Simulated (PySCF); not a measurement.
Isomers of C4H13GaO, from PySCF, PBE0-D3(BJ)/def2-SVP geometry optimisation, gas phase. One conformer each, no zero-point energy, no frequencies.

Problem. Which is lower in electronic energy at this level?
A. `[CH3:1][CH2:2][GaH2-:3][O+:4]([CH3:5])[CH3:6]` with C1–C2–Ga3–O4 -55°, C2–Ga3–O4–C5 -64°: A = 2555, B = 1601, C = 1291 MHz, dipole 4.13 D
B. `[H][Ga]([H])([H])<-[O](CC)CC` (Ga(OEt2)H3): A = 2696, B = 1426, C = 1102 MHz, dipole 4.67 D

Solution. B. That is `[H][Ga]([H])([H])<-[O](CC)CC` (Ga(OEt2)H3), 3.3 kcal/mol below the other.

```json
{"SMILES": "[H][Ga]([H])([H])<-[O](CC)CC", "mapped SMILES": "–", "E (Eh)": "-2159.36294", "relative (kcal/mol)": "0.0", "relative (kJ/mol)": "0.0", "dipole (D)": "4.67"}
{"SMILES": "C[CH2][GaH2-][O+](C)C", "mapped SMILES": "[CH3:1][CH2:2][GaH2-:3][O+:4]([CH3:5])[CH3:6]", "E (Eh)": "-2159.35766", "relative (kcal/mol)": "3.3", "relative (kJ/mol)": "13.9", "dipole (D)": "4.13"}
```

Of two timed runs behind this (PBE0-D3(BJ)/def2-SVP geometry optimisation; inputs of 19 atoms), the shorter needed 3.9 min of wall time and the longer 6.5 min, on one thread of Intel Xeon at 2.5 GHz (where recorded). Some hosts were shared, so the times are rough.
